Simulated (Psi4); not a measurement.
CH$_{3}$BO, charge -1, doublet, geometry from GFN2-xTB (a state made from the parent by changing its charge; the spin is typed, not shown lowest) (a gas-phase anion, which may not be bound at this level); HF/def2-QZVPP (Psi4).

Here is a job for Psi4.
```
memory 2 GB

molecule {
-1 2
B    -1.23168269   -0.14355173   -0.44830487
H    -1.75682116   -0.54712582    0.58014082
H    -1.61456931    0.98335581   -0.71417730
H    -1.47745118   -0.89102625   -1.38148987
O     1.10898769    0.14207530    0.67742759
C     0.35589228    0.00599207   -0.27706167
}

set {
  basis def2-qzvpp
  reference uhf
}

energy('scf')
print_variables()
```

What the program printed (banner, timings and long lists left out):

```
   => Loading Basis Set <=

    Name: DEF2-QZVPP
    Role: ORBITAL
    Keyword: BASIS

         ---------------------------------------------------------
                                   SCF
               by Justin Turney, Rob Parrish, Andy Simmonett
                          and Daniel G. A. Smith
                              UHF Reference
         ---------------------------------------------------------

  ==> Geometry <==

    Molecular point group: c1
    Full point group: C1

    Geometry (in Angstrom), charge = -1, multiplicity = 2:

       Center              X                  Y                   Z               Mass
    ------------   -----------------  -----------------  -----------------  -----------------
         B           -1.316439085425    -0.150823773984    -0.473234760168    11.009305360000
         H           -1.841577555425    -0.554397863984     0.555210929832     1.007825032230
         H           -1.699325705425     0.976083766016    -0.739107190168     1.007825032230
         H           -1.562207575425    -0.898298293984    -1.406419760168     1.007825032230
         O            1.024231294575     0.134803256016     0.652497699832    15.994914619570
         C            0.271135884575    -0.001279973984    -0.301991560168    12.000000000000

  Running in c1 symmetry.

  Rotational constants: A =      2.62201  B =      0.29601  C =      0.28391 [cm^-1]
  Rotational constants: A =  78605.89544  B =   8874.14030  C =   8511.46102 [MHz]
  Nuclear repulsion =   54.183393168822448

  Charge       = -1
  Multiplicity = 2
  Electrons    = 23
  Nalpha       = 12
  Nbeta        = 11

  ==> Algorithm <==

  SCF Algorithm Type is DF.
  DIIS enabled.
  MOM disabled.
  Fractional occupation disabled.
  Guess Type is SAD.
  Energy threshold   = 1.00e-06
  Density threshold  = 1.00e-06
  Integral threshold = 1.00e-12

  ==> Primary Basis <==

  Basis Set: DEF2-QZVPP
    Blend: DEF2-QZVPP
    Number of shells: 81
    Number of basis functions: 261
    Number of Cartesian functions: 321
    Spherical Harmonics?: true
    Max angular momentum: 4

   => Loading Basis Set <=

    Name: (DEF2-QZVPP AUX)
    Role: JKFIT
    Keyword: DF_BASIS_SCF

  ==> Integral Setup <==

  SCF_SUBTYPE=INCORE selected. In-core MEM_DF algorithm will be used.
  Using in-core AOs.

  ==> MemDFJK: Density-Fitted J/K Matrices <==

    J tasked:                   Yes
    K tasked:                   Yes
    wK tasked:                   No
    Algorithm:                 Core
    Schwarz Cutoff:           1E-12
    Mask sparsity (%):       3.0681
    Fitting Condition:        1E-10

   => Auxiliary Basis Set <=

  Basis Set: (DEF2-QZVPP AUX)
    Blend: DEF2-UNIVERSAL-JKFIT
    Number of shells: 93
    Number of basis functions: 281
    Number of Cartesian functions: 331
    Spherical Harmonics?: true
    Max angular momentum: 4

  Minimum eigenvalue in the overlap matrix is 8.3362818263E-05.
  Reciprocal condition number of the overlap matrix is 9.7067403273E-06.
    Using symmetric orthogonalization.

  ==> Pre-Iterations <==

  SCF Guess: Superposition of Atomic Densities via on-the-fly atomic UHF (no occupation information).

   -------------------------
    Irrep   Nso     Nmo
   -------------------------
     A        261     261
   -------------------------
    Total     261     261
   -------------------------

  ==> Iterations <==

                           Total Energy        Delta E     RMS |[F,P]|

   @DF-UHF iter SAD:  -137.93109811589525   -1.37931e+02   0.00000e+00
   @DF-UHF iter   1:  -139.06510609262915   -1.13401e+00   1.70344e-03 ADIIS/DIIS
   @DF-UHF iter   2:  -139.16342167676842   -9.83156e-02   9.21564e-04 ADIIS/DIIS
   @DF-UHF iter   3:  -139.18431060447102   -2.08889e-02   2.41563e-04 ADIIS/DIIS
   @DF-UHF iter   4:  -139.18685113051635   -2.54053e-03   9.02838e-05 DIIS
   @DF-UHF iter   5:  -139.18748611538689   -6.34985e-04   1.85832e-05 DIIS
   @DF-UHF iter   6:  -139.18752587437837   -3.97590e-05   7.59344e-06 DIIS
   @DF-UHF iter   7:  -139.18753382049920   -7.94612e-06   3.86632e-06 DIIS
   @DF-UHF iter   8:  -139.18753668955856   -2.86906e-06   2.42352e-06 DIIS
   @DF-UHF iter   9:  -139.18753802987447   -1.34032e-06   1.80145e-06 DIIS
   @DF-UHF iter  10:  -139.18753920453304   -1.17466e-06   1.10249e-06 DIIS
   @DF-UHF iter  11:  -139.18753978830983   -5.83777e-07   4.78083e-07 DIIS
  Energy and wave function converged.

  ==> Post-Iterations <==

   @Spin Contamination Metric:   1.262465407E-02
   @S^2 Expected:                7.500000000E-01
   @S^2 Observed:                7.626246541E-01
   @S   Expected:                5.000000000E-01
   @S   Observed:                5.000000000E-01

    Orbital Energies [Eh]
    ---------------------

    Alpha Occupied:

[...]
    Alpha Virtual:

[...]
    Beta Occupied:

[...]
    Beta Virtual:

[...]
     261A    256.681855

    Final Occupation by Irrep:
              A
    DOCC [    11 ]
    SOCC [     1 ]
    NA   [    12 ]
    NB   [    11 ]

  @DF-UHF Final Energy:  -139.18753978830983

   => Energetics <=

    Nuclear Repulsion Energy =             54.1833931688224482
    One-Electron Energy =                -301.5545332939188938
    Two-Electron Energy =                 108.1836003367865970
    Total Energy =                       -139.1875397883098344

  UHF NO Occupations:
  HONO-2 :   10  A 1.9984137
  HONO-1 :   11  A 1.9963453
  HONO-0 :   12  A 1.0000000
  LUNO+0 :   13  A 0.0036547
  LUNO+1 :   14  A 0.0015863
  LUNO+2 :   15  A 0.0004999
  LUNO+3 :   16  A 0.0003192

Computation Completed

Properties will be evaluated at   0.000000,   0.000000,   0.000000 [a0]

Properties computed using the SCF density matrix

 Multipole Moments:

 ------------------------------------------------------------------------------------
     Multipole            Electronic (a.u.)      Nuclear  (a.u.)        Total (a.u.)
 ------------------------------------------------------------------------------------

 L = 1.  Multiply by 2.5417464519 to convert [e a0] to [Debye]
 Dipole X            :          4.4691810           -3.5236601            0.9455209
 Dipole Y            :          0.3883818           -0.3023279            0.0860539
 Dipole Z            :          1.2384285           -1.0364346            0.2019939
 Magnitude           :                                                    0.9706784

 ------------------------------------------------------------------------------------

  Variable Map:
  ----------------------------------------------------------------------------
[...]
  Array Variable Map:
  ----------------------------------------------------------------------------
[...]
[...]
```
